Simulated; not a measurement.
Values are calculated unless marked as measured or tabulated.
Species: Fm3+. Configuration: [Rn] 5f11.

Level of theory: Dirac Kohn-Sham, PBEsol, spin-unpolarised, spherical densities, finite nucleus; open shells are shared between the two j in proportion to 2j + 1; Fermi nuclear charge, rms radius 5.89 fm (estimated from 0.836 A^(1/3) + 0.57 fm) (a radial shooting solver on a logarithmic mesh with Libxc functionals).

Energy parts (hartree):
total: -34871.3190
kinetic: 44872.5824
electron-nucleus: -91941.4917
Hartree: 12749.3152
exchange-correlation: -551.7250

Orbitals (lengths in bohr, moments of r in powers of bohr; <r^-3> diverges for s and p1/2; r(max) is where P^2 peaks):
| orbital | occ. | eigenvalue (hartree) | <r^2> | r(max) | <r> | <r^-3> | small-component weight |
|---|---|---|---|---|---|---|---|
| 1s1/2 | 2 | -5222.948 | 0.0002053 | 0.006924 | 0.01201 | - | 1.55e-01 |
| 2s1/2 | 2 | -1008.715 | 0.002979 | 0.04255 | 0.04949 | - | 3.72e-02 |
| 2p1/2 | 2 | -977.2057 | 0.002005 | 0.02952 | 0.03951 | - | 3.75e-02 |
| 2p3/2 | 4 | -762.4752 | 0.003160 | 0.03956 | 0.05089 | 48040 | 3.05e-02 |
| 3s1/2 | 2 | -262.0063 | 0.01935 | 0.1207 | 0.1294 | - | 1.29e-02 |
| 3p1/2 | 2 | -247.2254 | 0.01719 | 0.1110 | 0.1209 | - | 1.29e-02 |
| 3p3/2 | 4 | -196.6814 | 0.02321 | 0.1308 | 0.1412 | 12370 | 1.08e-02 |
| 3d3/2 | 4 | -173.3396 | 0.01723 | 0.09983 | 0.1211 | 2220 | 1.07e-02 |
| 3d5/2 | 6 | -163.6238 | 0.01880 | 0.1049 | 0.1270 | 1619 | 1.03e-02 |
| 4s1/2 | 2 | -70.62998 | 0.08823 | 0.2677 | 0.2793 | - | 4.85e-03 |
| 4p1/2 | 2 | -63.72298 | 0.08692 | 0.2627 | 0.2760 | - | 4.75e-03 |
| 4p3/2 | 4 | -49.99864 | 0.1126 | 0.2999 | 0.3148 | 3417 | 3.95e-03 |
| 4d3/2 | 4 | -39.06875 | 0.1096 | 0.2865 | 0.3085 | 586.5 | 3.74e-03 |
| 4d5/2 | 6 | -36.63156 | 0.1174 | 0.2968 | 0.3196 | 414.8 | 3.55e-03 |
| 4f5/2 | 6 | -22.22380 | 0.1062 | 0.2475 | 0.3022 | 107.6 | 3.21e-03 |
| 4f7/2 | 8 | -21.54677 | 0.1098 | 0.2519 | 0.3075 | 99.50 | 3.13e-03 |
| 5s1/2 | 2 | -17.06262 | 0.3601 | 0.5442 | 0.5673 | - | 1.69e-03 |
| 5p1/2 | 2 | -14.19927 | 0.3832 | 0.5549 | 0.5839 | - | 1.58e-03 |
| 5p3/2 | 4 | -10.63414 | 0.4972 | 0.6291 | 0.6654 | 882.0 | 1.28e-03 |
| 5d3/2 | 4 | -6.43463 | 0.6001 | 0.6655 | 0.7268 | 129.9 | 1.06e-03 |
| 5d5/2 | 6 | -5.90627 | 0.6468 | 0.6887 | 0.7546 | 90.06 | 9.96e-04 |
| 5f5/2 | 4.71429 | -1.31318 | 1.326 | 0.8131 | 1.048 | 12.84 | 5.48e-04 |
| 5f7/2 | 6.28571 | -1.23645 | 1.412 | 0.8300 | 1.080 | 11.50 | 5.21e-04 |
| 6s1/2 | 2 | -3.26418 | 1.722 | 1.138 | 1.242 | - | 4.15e-04 |
| 6p1/2 | 2 | -2.39664 | 2.112 | 1.228 | 1.371 | - | 3.37e-04 |
| 6p3/2 | 4 | -1.81884 | 2.939 | 1.437 | 1.618 | 134.1 | 2.40e-04 |

The highest occupied level is 5f7/2 at -33.646 eV. The density falls to 0.001 e/bohr^3 at r = 3.32 bohr. The electron density at the nucleus is 1.216e+07 e/bohr^3. For comparison, the ionisation energy in NIST's Atomic Spectra Database is 39.3 eV (semi-empirical). In exact Kohn-Sham theory the highest level is minus the ionisation energy, but local and semilocal functionals leave it too shallow, through self-interaction and a potential that decays too fast; potentials with the right tail come closer. Summed over all electrons, <r^2> = 48.14 bohr^2, which gives a Langevin (diamagnetic) susceptibility term of -38.1 x 10^-6 cm^3/mol.

Beside tabulated values, note that spin-unpolarised runs miss the spin-polarisation part of the exchange energy of open shells.

Timing: the calculation behind this took 0.26 s of wall time on one thread (processor not recorded).
